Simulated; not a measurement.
# Nudged elastic band run: ClGaH₄

The input (input.yaml):

```yaml
crystal:
  periodic: [false, false, false]
  atoms:
    - { symbol: Ga, position_ang: [-0.000739, 0.239463, 0.145945] }
    - { symbol: Cl, position_ang: [-0.018637, 0.923593, 2.199054] }
    - { symbol: H, position_ang: [1.414811, 0.103154, -0.492435] }
    - { symbol: H, position_ang: [-1.407263, 0.018661, -0.488896] }
    - { symbol: H, position_ang: [0.082705, -2.404094, 0.5504] }
    - { symbol: H, position_ang: [0.073824, -2.162477, 1.259332] }
basis:
  gaussian: { orbitals: def2-mTZVP }
hamiltonian:
  xc: pbe0
  dispersion: d4
neb:
  order_check: false
  images: 7
  f_tol: 0.05
  max_iterations: 60
  final_atoms:
    - { symbol: Ga, position_ang: [0.020077, -0.45010054, -0.38776021] }
    - { symbol: Cl, position_ang: [0.01150916, -0.06540102, 2.35986048] }
    - { symbol: H, position_ang: [1.36150083, 0.33145586, -0.63279474] }
    - { symbol: H, position_ang: [-1.36724466, 0.24785531, -0.62960285] }
    - { symbol: H, position_ang: [0.06813901, -2.00962534, -0.1477167] }
    - { symbol: H, position_ang: [0.05071966, -1.33588428, 2.61141401] }
  initial_path:
    images:
      - { positions_ang: [[-0.000739, 0.239463, 0.145945], [-0.018637, 0.923593, 2.199054], [1.414811, 0.103154, -0.492435], [-1.407263, 0.018661, -0.488896], [0.082705, -2.404094, 0.5504], [0.073824, -2.162477, 1.259332]] }
      - { positions_ang: [[-0.00098987, 0.17566584, 0.10553055], [-0.01513064, 0.70759916, 2.29258787], [1.40078674, 0.06918271, -0.56908702], [-1.39556219, 0.00289785, -0.56710129], [0.08286677, -2.24566282, 0.56914897], [0.07273019, -1.99138273, 1.34232092]] }
      - { positions_ang: [[-0.00124074, 0.11186867, 0.06511609], [-0.01162429, 0.49160531, 2.38612174], [1.38676247, 0.03521142, -0.64573903], [-1.38386137, -0.01286529, -0.64530659], [0.08302855, -2.08723165, 0.58789794], [0.07163639, -1.82028847, 1.42530985]] }
      - { positions_ang: [[-0.00149162, 0.04807151, 0.02470164], [-0.00811793, 0.27561147, 2.47965562], [1.37273821, 0.00124014, -0.72239105], [-1.37216056, -0.02862844, -0.72351188], [0.08319032, -1.92880047, 0.6066469], [0.07054258, -1.6491942, 1.50829877]] }
      - { positions_ang: [[-0.00174249, -0.01572566, -0.01571282], [-0.00461158, 0.05961763, 2.57318949], [1.35871394, -0.03273115, -0.79904306], [-1.36045974, -0.04439158, -0.80171718], [0.08335209, -1.7703693, 0.62539587], [0.06944878, -1.47809994, 1.5912877]] }
      - { positions_ang: [[0.00371238, -0.12431938, -0.10872466], [-0.00058139, 0.02836297, 2.51985724], [1.35941066, 0.0583156, -0.75748098], [-1.36215597, 0.02867014, -0.75868859], [0.07954882, -1.83018331, 0.43211773], [0.0647665, -1.44254602, 1.84631928]] }
      - { positions_ang: [[0.00916726, -0.2329131, -0.20173651], [0.00344879, -0.00289169, 2.46652498], [1.36010739, 0.14936235, -0.7159189], [-1.3638522, 0.10173187, -0.71566001], [0.07574555, -1.88999732, 0.23883958], [0.06008422, -1.40699211, 2.10135085]] }
      - { positions_ang: [[0.01462213, -0.34150682, -0.29474836], [0.00747898, -0.03414636, 2.41319273], [1.36080411, 0.24040911, -0.67435682], [-1.36554843, 0.17479359, -0.67263143], [0.07194228, -1.94981133, 0.04556144], [0.05540194, -1.37143819, 2.35638243]] }
      - { positions_ang: [[0.020077, -0.45010054, -0.38776021], [0.01150916, -0.06540102, 2.35986048], [1.36150083, 0.33145586, -0.63279474], [-1.36724466, 0.24785531, -0.62960285], [0.06813901, -2.00962534, -0.1477167], [0.05071966, -1.33588428, 2.61141401]] }
```

Command:

```bash
$ dft run input.yaml --threads 1 --pin off --max-ram 2048MiB --backend cpu --events-out ev --progress --plain --runs-dir out
```

Output, in part (warnings, iteration lines, the closing report on the highest movable image, with atoms numbered from 0):

```
NEB end point (image 0): max|allowed force component| = 1.868e-2 eV/Å (the criterion of neb.relax_end_points is 1.000e-2)
NEB end point (image 8): max|allowed force component| = 1.384e-3 eV/Å (the criterion of neb.relax_end_points is 1.000e-2)
NEB iter   1: max|band force component| = 2.810e0 eV/Å  barrier→ = 2.0909 eV  barrier← = 1.0051 eV  Δτ_max = 0.2000 Å  (198 SCF iters)
NEB iter   2: max|band force component| = 1.607e0 eV/Å  barrier→ = 1.4191 eV  barrier← = 0.3333 eV  Δτ_max = 0.2000 Å  (176 SCF iters)
NEB iter   3: max|band force component| = 5.612e-1 eV/Å  barrier→ = 1.3528 eV  barrier← = 0.2670 eV  Δτ_max = 0.0807 Å  (173 SCF iters)
NEB iter   4: max|band force component| = 4.274e-1 eV/Å  barrier→ = 1.2846 eV  barrier← = 0.1987 eV  CI = image 5  Δτ_max = 0.1427 Å  (154 SCF iters)
NEB iter   5: max|band force component| = 2.546e-1 eV/Å  barrier→ = 1.3240 eV  barrier← = 0.2382 eV  CI = image 5  Δτ_max = 0.0240 Å  (166 SCF iters)
NEB iter   6: max|band force component| = 9.853e-2 eV/Å  barrier→ = 1.3176 eV  barrier← = 0.2318 eV  CI = image 5  Δτ_max = 0.0112 Å  (151 SCF iters)
NEB iter   7: max|band force component| = 4.004e-2 eV/Å  barrier→ = 1.3167 eV  barrier← = 0.2309 eV  CI = image 5  Δτ_max = 0.0000 Å  (308 SCF iters)
Total energy: -64953.93380161 eV, -2387.0130398514 hartree
Atom 0 at     0.017047    -0.338817    -0.149496 Å, force    -0.004732    -0.027285    -0.045877 eV/Å
Atom 1 at     0.016704    -0.008663     2.382488 Å, force    -0.002102    -0.019724     0.023831 eV/Å
Atom 2 at     1.425943     0.133790    -0.604654 Å, force     0.011881    -0.009101     0.014733 eV/Å
Atom 3 at    -1.417000     0.058148    -0.599668 Å, force    -0.006457    -0.008084     0.018073 eV/Å
Atom 4 at     0.057417    -1.872078     0.555384 Å, force     0.000063     0.037741     0.002286 eV/Å
Atom 5 at     0.044590    -1.254080     1.589347 Å, force     0.001347     0.026454    -0.013047 eV/Å
Dipole moment:     0.002747    -0.131835    -0.243678 e Å
```

It converged. A vibrational analysis at the climbing image gives one clearly imaginary mode, 771i cm⁻¹: a first-order saddle point. The orbitals stay closed-shell, which can raise the energy where a bond breaks towards radicals; this wasn't checked here.

Final band (atoms are numbered from 1 in the order of the input):

| image | path coordinate (Å) | energy (eV) | Ga1–Cl2 (Å) | H5–H6 (Å) | Ga1–H5 (Å) |
| --- | --- | --- | --- | --- | --- |
| 0 | 0.00 | 0.00 | 2.16 | 0.75 | 2.68 |
| 1 | 0.34 | 0.02 | 2.17 | 0.75 | 2.46 |
| 2 | 0.69 | 0.11 | 2.19 | 0.76 | 2.26 |
| 3 | 1.03 | 0.40 | 2.26 | 0.78 | 2.04 |
| 4 | 1.37 | 0.98 | 2.40 | 0.90 | 1.83 |
| 5 | 1.71 | 1.32 | 2.55 | 1.20 | 1.69 |
| 6 | 2.16 | 1.19 | 2.76 | 1.73 | 1.60 |
| 7 | 2.60 | 1.12 | 2.77 | 2.26 | 1.59 |
| 8 | 3.05 | 1.09 | 2.77 | 2.84 | 1.58 |

Time of the run: 2.1 min on 1 thread of Arm Neoverse V1, on a shared host, peak memory 0.14 GiB.
